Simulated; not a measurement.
AlFH5NSi2 (`N[Si@@H]1[AlH][Si@H]1F`). The species carries charge 0 and has multiplicity 1.

```json
{"atom": "N1", "x (Å)": "0.114", "y (Å)": "-1.407", "z (Å)": "1.584"}
{"atom": "Si2", "x (Å)": "0.513", "y (Å)": "-0.564", "z (Å)": "0.149"}
{"atom": "Al3", "x (Å)": "0.110", "y (Å)": "1.906", "z (Å)": "-0.018"}
{"atom": "Si4", "x (Å)": "-1.099", "y (Å)": "0.349", "z (Å)": "-1.233"}
{"atom": "F5", "x (Å)": "-1.999", "y (Å)": "0.016", "z (Å)": "-2.526"}
{"atom": "H6", "x (Å)": "0.490", "y (Å)": "-2.318", "z (Å)": "1.783"}
{"atom": "H7", "x (Å)": "-0.700", "y (Å)": "-1.198", "z (Å)": "2.136"}
{"atom": "H8", "x (Å)": "1.736", "y (Å)": "-1.281", "z (Å)": "-0.327"}
{"atom": "H9", "x (Å)": "0.583", "y (Å)": "3.413", "z (Å)": "0.192"}
{"atom": "H10", "x (Å)": "0.253", "y (Å)": "1.085", "z (Å)": "-1.739"}
```

Q: What are the harmonic wavenumbers in cm⁻¹ at PBE0-D4/def2-TZVP (finite differences of forces, unscaled)? (An estimate is asked.)

A: Computed: 117, 137, 168, 201, 255, 290, 346, 402, 416, 445, 484, 567, 617, 736, 859, 875, 924, 948, 1575, 1614, 1884, 2161, 3616, 3717.

Q: Is this a minimum?

A: Yes, all 24 modes are real.

Q: Give the ideal-gas thermochemistry at 298.15 K and 1 bar (rigid rotor, harmonic oscillator; point group C1, symmetry number 1).

A: Zero-point energy 139.7 kJ/mol; H(298) − E = 164.3 kJ/mol; entropy 371.2 J/(mol·K), of which translation 168.7, rotation 118.6, vibration 83.9; G(298) − E = 53.6 kJ/mol.

Q: And at 400, 500, 600, 800 and 1000 K?

A: 
```json
{"T (K)": "400", "H − E (kJ/mol)": "178.5", "S (J/mol/K)": "412.2", "G − E (kJ/mol)": "13.6"}
{"T (K)": "500", "H − E (kJ/mol)": "194.1", "S (J/mol/K)": "447.0", "G − E (kJ/mol)": "-29.4"}
{"T (K)": "600", "H − E (kJ/mol)": "210.9", "S (J/mol/K)": "477.5", "G − E (kJ/mol)": "-75.6"}
{"T (K)": "800", "H − E (kJ/mol)": "247.0", "S (J/mol/K)": "529.4", "G − E (kJ/mol)": "-176.5"}
{"T (K)": "1000", "H − E (kJ/mol)": "285.5", "S (J/mol/K)": "572.3", "G − E (kJ/mol)": "-286.8"}
```

Wall-clock times of runs on this molecule (10 atoms): PBE0-D4/def2-TZVP relaxation, 28 s; PBE0-D4/def2-TZVP vibrational analysis, 1.8 min. They ran on 4 threads of Intel Xeon Platinum 8488C. The hosts were shared, and the program was a development build.
